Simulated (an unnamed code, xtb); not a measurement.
C4H3Li: which of two structures lies lower

Structure X is `[Li][C]#CC=C`, a singlet and structure Y is a singlet given by its coordinates. Both are isolated molecules in the gas phase, relaxed with B3LYP-D3(BJ)/6-311G**.

X (Å):

```yaml
atoms:
  - { symbol: C, position_ang: [-2.4266, 1.7300, -0.8454] }
  - { symbol: C, position_ang: [-3.2306, 2.3054, -1.5758] }
  - { symbol: C, position_ang: [-1.4641, 1.0842, -0.0269] }
  - { symbol: C, position_ang: [-1.7358, 0.2882, 1.0168] }
  - { symbol: Li, position_ang: [-4.4871, 3.1697, -2.6718] }
  - { symbol: H, position_ang: [-0.4205, 1.2624, -0.2841] }
  - { symbol: H, position_ang: [-2.7564, 0.0783, 1.3147] }
  - { symbol: H, position_ang: [-0.9399, -0.1686, 1.5931] }
```

Y (Å):

```xyz
8

C     0.2985   -0.3495    0.4319
C    -0.2633    0.5564   -0.3697
C     0.3019   -1.6091    0.8484
C    -0.3562    1.7418   -0.8436
Li    1.1267    1.6581    0.5128
H    -0.3974   -2.3514    0.4657
H    -1.0245    2.1588   -1.5803
H     1.0060   -1.9628    1.5956
```

Close contacts (Å): C1–C2 1.33, C1–C3 1.33, C1–Li5 2.17, C2–C4 1.28, C2–Li5 1.98, C4–Li5 2.01, C3–H6 1.09, C3–H8 1.09, C4–H7 1.08.

Q: Estimate E(Y) − E(X) at the level CCSD(T)/def2-TZVP.

A: Calculated at CCSD(T)/def2-TZVP: E(Y) − E(X) = +13.6 kcal/mol, so structure X lies lower.

The same difference at several levels:

```csv
level,geometry,E(Y) − E(X) (kcal/mol),departure from the last row (kcal/mol),"job, with rough time for the two"
B3LYP-D3(BJ)/6-311G**,B3LYP-D3(BJ)/6-311G**,+8.1,−5.5,"optimisation, 91 s"
HF/def2-TZVP,B3LYP-D3(BJ)/6-311G**,+20.7,+7.2,part of the CCSD(T) run
MP2/def2-TZVP,B3LYP-D3(BJ)/6-311G**,+14.6,+1.0,part of the CCSD(T) run
CCSD(T)/def2-TZVP,B3LYP-D3(BJ)/6-311G**,+13.6,,"single point, 87 s"
```

None of the levels shown reverses the order. The largest departure from CCSD(T)/def2-TZVP is that of HF/def2-TZVP, 7.2 kcal/mol. Levels run at GFN2-xTB geometries aren't shown.

With harmonic frequencies from B3LYP-D3(BJ)/6-311G** (ideal gas, rigid rotor, one conformer each, 298.15 K, 1 atm): the zero-point term adds −1.0 kcal/mol; ΔH is +12.4 and ΔG +13.1 kcal/mol.

The correlated steps freeze 4 core orbitals; the last core shell of Li is correlated, in a basis made for valence electrons. Programs: unnamed code; the last row on 2 threads of Intel(R) Xeon(R) Processor @ 2.50GHz (Skylake/Cascade Lake) on a shared host.

Hardware: 12 timed runs behind this (inputs of 8 atoms), on 2 threads of Intel Xeon at 2.5 GHz (Skylake/Cascade Lake). The machines were shared with other jobs. The unnamed code was a development build.
